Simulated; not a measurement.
Coupled-cluster diagnostics for Nb(NEt)Cl3 (C2H5Cl3NNb).

Geometry of the singlet (B3LYP-D4/def2-SVP):

```xyz
12

Nb    2.146   -0.201   -0.081
N     0.451   -0.365    0.244
C    -0.958   -0.454    0.476
C    -1.738    0.611   -0.297
H    -1.297   -1.466    0.188
H    -1.142   -0.356    1.562
H    -2.816    0.514   -0.096
H    -1.418    1.621    0.002
H    -1.575    0.504   -1.380
Cl    3.211   -1.875    1.111
Cl    2.743    1.915    0.641
Cl    2.394   -0.448   -2.368
```

In the def2 sets Nb takes a core potential; there is no spin–orbit coupling. Correlated methods freeze 18 core orbitals; core or outer-core shells of Nb are correlated, in sets that lack core-valence functions.

Estimate the CCSD(T) correlation energy, the shares of MP2 and (T), T1 and the reference's ⟨S²⟩ for: charge 0, singlet, own geometry in def2-SVP; charge 1, doublet, vertical in def2-SVP; and the rough time on 4 threads of Arm Neoverse V2 on a shared host.


| state | basis | correlation (eV) | MP2 share (%) | (T) share (%) | T1 | ⟨S²⟩ (pure) | wall time | remarks |
| --- | --- | --- | --- | --- | --- | --- | --- | --- |
| charge 0, singlet, own geometry | def2-SVP | -34.714 | 94.5 | 4.1 | 0.017 | 0.00 (0.00) | 40 s | restricted SCF unstable |
| charge 1, doublet, vertical | def2-SVP | -34.071 | 92.0 | 4.4 | 0.032 | 0.81 (0.75) | 3.4 min | – |
Customary marks for T1 are 0.02 (closed shells), 0.045 (open shells) and about 0.05 (3d metals). T1 exceeds 0.02 in 1 of 2 rows and 0.045 in 0; the higher it lies, the less the single-reference result can be trusted.
